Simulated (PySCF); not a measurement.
Isomers of C2H12GeOSi2, mass 181.964 u with the commonest isotopes. The calculation used PySCF 2.14.0, PBE0-D3(BJ)/def2-SVP geometry optimisation, gas phase. One conformer each, none proved a minimum here; rigid rotors.

Task: Order these by out-of-plane moment Σ m c² = (Ia + Ib − Ic)/2, largest first.
A. `[CH3:1][C@@H:2]([SiH3:3])[SiH2:4][O:5][GeH3:6]` with C1–C2–Si4–O5 -59°, C2–Si4–O5–Ge6 -86°
B. `[CH3:1][CH2:2][O:3][Si@H:4]([SiH3:5])[GeH3:6]` with C1–C2–O3–Si4 -174°, C2–O3–Si4–Si5 -58°
C. `[CH3:1][Si@@H:2]([GeH3:3])[CH2:4][SiH2:5][OH:6]` with C1–Si2–C4–Si5 -49°, Si2–C4–Si5–O6 69°, C4–Si5–O6–H -68°

Result: C (74.32 u·Å²), A (66.00 u·Å²), B (28.23 u·Å²).

Task: Order these by rotational constant A, smallest first.
A. `[CH3:1][CH2:2][O:3][Si@H:4]([SiH3:5])[GeH3:6]` with C1–C2–O3–Si4 -174°, C2–O3–Si4–Si5 -58°
B. `[CH3:1][Si@@H:2]([GeH3:3])[CH2:4][SiH2:5][OH:6]` with C1–Si2–C4–Si5 -49°, Si2–C4–Si5–O6 69°, C4–Si5–O6–H -68°
C. `[CH3:1][C@@H:2]([SiH3:3])[SiH2:4][O:5][GeH3:6]` with C1–C2–Si4–O5 -59°, C2–Si4–O5–Ge6 -86°

Result: A (1559 MHz), C (2170 MHz), B (2236 MHz).

Task: Order these by dipole moment, smallest first.
A. `[CH3:1][Si@@H:2]([GeH3:3])[CH2:4][SiH2:5][OH:6]` with C1–Si2–C4–Si5 -49°, Si2–C4–Si5–O6 69°, C4–Si5–O6–H -68°
B. `[CH3:1][CH2:2][O:3][Si@H:4]([SiH3:5])[GeH3:6]` with C1–C2–O3–Si4 -174°, C2–O3–Si4–Si5 -58°
C. `[CH3:1][C@@H:2]([SiH3:3])[SiH2:4][O:5][GeH3:6]` with C1–C2–Si4–O5 -59°, C2–Si4–O5–Ge6 -86°

Result: C (0.46 D), B (1.11 D), A (1.27 D).

```
                        SMILES  point group  Ia (u·Å²)  Ib (u·Å²)  Ic (u·Å²)      κ  μa (D)  μb (D)  μc (D)
C[C@@H]([SiH3])[SiH2][O][GeH3]           C1     232.91     669.84     770.76  -0.87    0.01    0.44    0.11
      C[Si@@H]([GeH3])C[SiH2]O           C1     226.02     722.51     799.89  -0.92    0.47    1.18    0.08
       CCO[Si@H]([SiH3])[GeH3]           C1     324.19     650.69     918.42  -0.55    1.04    0.11    0.36
```

Time and hardware: 3 timed runs behind this (PBE0-D3(BJ)/def2-SVP geometry optimisation; inputs of 18 atoms) needed 5.3 to 10 min of wall time each, on one thread of Arm Neoverse N1 or Arm Neoverse V1. The hosts were shared with other jobs, which can slow a run.
